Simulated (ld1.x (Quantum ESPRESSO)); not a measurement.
# Er (Z = 68): TM pseudisation with PBE, fully relativistic reference atom.

The input file (ld1.x (Quantum ESPRESSO) 7.5):

```
&input
   title='Er', zed=68., rel=2, dft='PBE', iswitch=3,
   config='[Xe] 4f12 5d0 6s2 6p0', rel_dist='average',
   nld=7, rlderiv=3.00, eminld=-6.0, emaxld=5.0, deld=0.02
 /
 &inputp
   pseudotype=2, tm=.true., lloc=2,
   nlcc=.true., new_core_ps=.true., rcore=0.50,
   file_pseudopw='Er.UPF', file_wfcaegen='ae.wfc', file_wfcncgen='nc.wfc', file_beta='beta', file_chi='chi'
 /
4
5S  1  0   2.00   0.00  1.20  1.20  0.0
5P  2  1   6.00   0.00  1.95  1.95  0.0
4F  4  3  12.00   0.00  0.85  0.85  0.0
5D  3  2   0.00   0.00  2.75  2.75  0.0
 &test
   configts(1)='4f12 5s2 5p6 5d0 6s2 6p0'
 /
```

Command:

```bash
ld1.x < Er.in > Er.out
```

The program printed (shortened: banner, matrices, multipoles, cross overlaps and the repeated all-electron block are left out):

```
[... start of the log left out ...]
      Wfc   5P  rcut= 1.926  Using Troullier-Martins method

      Wfc   5P  rcut= 1.926  Using Troullier-Martins method

      Wfc   4F  rcut= 0.844  Using Troullier-Martins method

      Wfc   4F  rcut= 0.844  Using Troullier-Martins method

       Warning: n=2, l=0 expected 1 nodes, found 2
       Setting wfc to zero for this iteration
       (This warning will only be printed once per wavefunction)

     ------------------- End of pseudopotential generation -------------------

 classical turning point too close to mesh           4           3           3
 classical turning point too close to mesh           4           3          -4
     Computing logarithmic derivative in   3.00195

       Warning: n=1, l=0 expected 0 nodes, found 1
       Setting wfc to zero for this iteration
       (This warning will only be printed once per wavefunction)

       Warning: n=2, l=1 expected 0 nodes, found 1
       Setting wfc to zero for this iteration
       (This warning will only be printed once per wavefunction)

       Warning: n=4, l=3 expected 0 nodes, found 1
       Setting wfc to zero for this iteration
       (This warning will only be printed once per wavefunction)

 %%%%%%%%%%%%%%%%%%%%%%%%%%%%%%%%%%%%%%%%%%%%%%%%%%%%%%%%%%%%%%%%%%%%%%%%%%%%%%
     Error in routine run_pseudo (1):
     Errors in PS-KS equation
 %%%%%%%%%%%%%%%%%%%%%%%%%%%%%%%%%%%%%%%%%%%%%%%%%%%%%%%%%%%%%%%%%%%%%%%%%%%%%%

     stopping ...
```

The run stopped because the pseudo-atom solver did not find the valence states with the expected number of nodes, which is the usual sign of a ghost state.

The run took about 0.99 s on one core of a shared server CPU.
